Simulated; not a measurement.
`[AlH2][O][SiH2][AlH2]` + H₂O → `O[SiH2][AlH2]` + `[OH][AlH2]` at 400 K and 1 bar (formal hydrolysis of the Si–O bond).

Isolated molecules relaxed with PBE0-D4/def2-TZVP; ΔE leaves out vibrations. CCSD(T)/CBS is the MP2 limit (def2-TZVPP, def2-QZVPP) plus CCSD(T) − MP2 in def2-TZVPP, frozen cores. This one scheme is used for every species. Each species was taken in one conformer, which may not be the lowest.

| species | CCSD(T)/CBS energy (Eh) | H − E (kJ/mol) | S (J/(mol·K)) |
| --- | --- | --- | --- |
| `[AlH2][O][SiH2][AlH2]` | -851.94680 | 165.5 | 439.9 |
| H₂O | -76.37941 | 69.8 | 198.6 |
| `O[SiH2][AlH2]` | -609.28590 | 144.8 | 354.2 |
| `[OH][AlH2]` | -319.03157 | 88.7 | 271.1 |

H − E and S are ideal-gas, rigid-rotor, harmonic terms from PBE0-D4/def2-TZVP, for one conformer and one mirror image of each species. 1 Eh = 2625.50 kJ/mol, R = 8.31446 J/(mol·K).

Q: By hand: ΔE, ΔH, ΔS and ΔG.

A: ΔE = (-609.28590) + (-319.03157) − (-851.94680) − (-76.37941) = 0.00874 Eh = 22.9 kJ/mol. Δ(H − E) = 144.8 + 88.7 − 165.5 − 69.8 = -1.8, so ΔH = 21.1 kJ/mol. ΔS = 354.2 + 271.1 − 439.9 − 198.6 = -13.2 J/(mol·K). ΔG = 21.1 − 400 × (-13.2)/1000 = 26.4 kJ/mol.

Q: By hand: the equilibrium constant, and the temperature at which ΔG would vanish if ΔH and ΔS stayed fixed.

A: log₁₀ K = −ΔG/(RT ln 10) = -3.4. ΔH and −TΔS have one sign here, so there is no such temperature.

The number of gas molecules stays the same, so ΔS is small and ΔH decides. A doubt of 5 kJ/mol in ΔE shifts log₁₀ K by 0.7 here. Other conformers and mirror images would add mixing entropy, several J/(mol·K) or more a flexible species. Modes under 60 cm⁻¹, often nearly free rotors, make the harmonic entropy too high. These are equilibria of isolated gas molecules and say nothing of rates. Largest T1 diagnostic: 0.013 (customary marks: 0.02 for closed shells, 0.045 for open ones).

Wall-clock times of runs on species here (3 to 10 atoms): PBE0-D4/def2-TZVPP single point (4 runs), 0.2 to 4.2 s each; CCSD(T)/def2-QZVPP single point (2 runs), 1.4 to 30 s each; PBE0-D4/def2-TZVP relaxation (4 runs), 0.8 to 71 s each; MP2/def2-QZVPP single point (2 runs), 21 to 26 s each; CCSD(T)/def2-TZVPP single point (4 runs), 0.3 s to 6.9 min each; PBE0-D4/def2-TZVP vibrational analysis (4 runs), 0.8 s to 2.8 min each. They ran on 2 threads of Arm Neoverse N1 or Arm Neoverse V2 (where recorded). Some hosts were shared with other jobs. The program was a development build.
